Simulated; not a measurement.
Reaction (ligand exchange at the Si–C bond): `F[SiH2]C=S` + `C=N` → `C=N[SiH2]F` + `C=S`

Program: an electronic-structure code. Geometries: PBE0-D4/def2-TZVP. ΔE: electronic, gas phase. CCSD(T)/CBS adds triple-zeta CCSD(T) − MP2 to the extrapolated MP2 energy (def2 sets, frozen cores). This one scheme is used for every species. Functionals use def2-TZVPP. One conformer a species, not always the lowest.

`F[SiH2]C=S`:

Z-matrix (Å, degrees):
```
Si
C 1 1.872
F 1 1.601 2 110.5
H 1 1.479 2 108.9 3 118.9
H 1 1.479 2 108.9 3 -118.9
S 2 1.611 1 115.8 3 -179.8
H 2 1.093 1 123.7 3 0.2
```

`C=N`:

Z-matrix (Å, degrees):
```
C
N 1 1.261
H 1 1.096 2 124.9
H 1 1.092 2 118.8 3 -180.0
H 2 1.021 1 111.0 3 -0.0
```

`C=N[SiH2]F`:

Cartesian coordinates in Å:
```
C -1.072 0.244 -1.067
N -0.711 -0.395 -0.048
Si 0.739 -0.275 0.862
F 1.757 0.828 0.294
H -0.468 1.024 -1.552
H -2.045 0.040 -1.531
H 0.379 0.118 2.240
H 1.421 -1.585 0.803
```

`C=S`:

Z-matrix (Å, degrees):
```
C
S 1 1.599
H 1 1.090 2 122.2
H 1 1.090 2 122.2 3 -180.0
```

Is it downhill or uphill in electronic energy at CCSD(T)/CBS, and by how much? (Estimate.)

The program gave: Downhill: ΔE = -48.9 kJ/mol.

What do these levels give: PBE-D4, r2SCANh-D4, ωB97X-V, BLYP, HF/def2-SVP, CCSD/def2-TZVPP? (An estimate is asked.)

The program gave: PBE-D4 -44.7, r2SCANh-D4 -51.4, ωB97X-V -51.7, BLYP -52.0, HF/def2-SVP -59.0, CCSD/def2-TZVPP -50.9 kJ/mol.

Largest T1 diagnostic among the species: 0.016.

Leaving LDA and LC-ωPBE aside and taking each functional with its dispersion term where it has one, the values, not all of them listed here, spread over 12.0 kJ/mol, from BHLYP-D4 to PBE-D4. From BLYP to BHLYP (50 % exact exchange), in def2-TZVPP and without D4, ΔE moves by −6.6 kJ/mol.

Wall times of runs on species here (4 to 8 atoms): CCSD(T)/def2-SVP single point (4 runs), 0.3 to 2 s each; BHLYP-D4/def2-TZVPP single point (4 runs), 0.6 to 2.8 s each; LC-wPBE/def2-TZVPP single point (3 runs), 0.75 to 2.6 s each; r2SCANh-D4/def2-TZVPP single point (4 runs), 1.3 to 5 s each; PBE0-D4/def2-TZVP relaxation (4 runs), 3.9 to 24 s each; PBE0-D4/def2-TZVP vibrational analysis (4 runs), 11 to 83 s each. They ran on 2 threads of Arm Neoverse V1 or Arm Neoverse V2 (where recorded). Some hosts were shared, so the times are rough. The program was a development build.
